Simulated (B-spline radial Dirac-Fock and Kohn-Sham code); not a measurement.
# How the binding energies of Pa²⁸⁺ add up

System: Pa²⁸⁺, configuration [Kr] 4d10 4f14 5s2 5p1; nuclear rms radius 5.6995 fm (A = 231).

Method: Dirac-Fock ΔSCF + Breit + QED. Computed with a radial atomic solver. No correlation. Energies are counted from the vacuum level.

All terms are in eV, carry their sign (relaxation lowers the binding energy) and add up to the binding energy; ⟨r⟩ is the mean radius of the orbital in the initial state.

| subshell | −ε (Koopmans) | relaxation | Gaunt | retardation | QED | binding energy | ⟨r⟩ (bohr) |
| --- | --- | --- | --- | --- | --- | --- | --- |
| K | 114193.7 | -88.05 | -510.72 | 49.08 | -246.26 | 113397.7 | 0.014 |
| L1 | 22049.1 | -47.43 | -61.92 | 4.80 | -40.47 | 21904.1 | 0.057 |
| L2 | 21255.9 | -52.99 | -104.48 | 10.10 | -2.96 | 21105.6 | 0.047 |
| L3 | 17623.6 | -47.32 | -66.74 | 15.76 | -5.22 | 17520.1 | 0.057 |
| M1 | 6182.5 | -21.87 | -12.56 | 1.01 | -9.57 | 6139.5 | 0.149 |
| M2 | 5823.2 | -23.35 | -21.06 | 1.72 | -0.99 | 5779.5 | 0.140 |
| M3 | 4977.7 | -20.37 | -13.11 | 3.25 | -1.41 | 4946.1 | 0.158 |
| M4 | 4412.0 | -23.75 | -9.72 | 1.00 | 0.65 | 4380.2 | 0.137 |
| M5 | 4240.5 | -22.75 | -6.94 | 1.08 | 0.22 | 4212.1 | 0.142 |
| N1 | 2141.8 | -5.31 | -3.26 | 0.30 | -2.56 | 2131.0 | 0.323 |
| N2 | 1978.1 | -5.50 | -5.31 | 0.45 | -0.22 | 1967.5 | 0.322 |
| N3 | 1752.8 | -4.28 | -3.15 | 0.85 | -0.34 | 1745.9 | 0.355 |
| N4 | 1492.2 | -4.59 | -1.98 | 0.21 | 0.18 | 1486.0 | 0.351 |
| N5 | 1449.8 | -4.22 | -1.31 | 0.24 | 0.08 | 1444.6 | 0.361 |
| N6 | 1108.7 | -4.94 | -0.39 | 0.00 | 0.17 | 1103.5 | 0.346 |
| N7 | 1097.7 | -4.74 | -0.08 | 0.00 | 0.12 | 1093.0 | 0.351 |
| O1 | 965.2 | -0.53 | -1.04 | 0.10 | -0.78 | 963.0 | 0.633 |
| O2,3 | 858.6 | -0.40 | -1.19 | 0.23 | -0.09 | 857.2 | 0.699 |

For the deepest level, K (1s), the Breit terms make up -0.407 % of the binding energy, QED -0.217 % and orbital relaxation -0.078 %.

Going to the tabulated ground configuration of the next ion removes an electron from O2,3 (5p), computed at 857.2 eV. NIST lists 920 ± 50 eV as the ionisation energy of this species (theoretical), +62.81 eV from the computed value. Where a p, d or f shell is open in either ion the computed value averages over both j values and all terms, while the table refers to the lowest levels; that difference holds spin-orbit splitting (largest in heavy or highly charged ions), term energies where several electrons share open shells, and correlation, and it can reach 10 % or more.
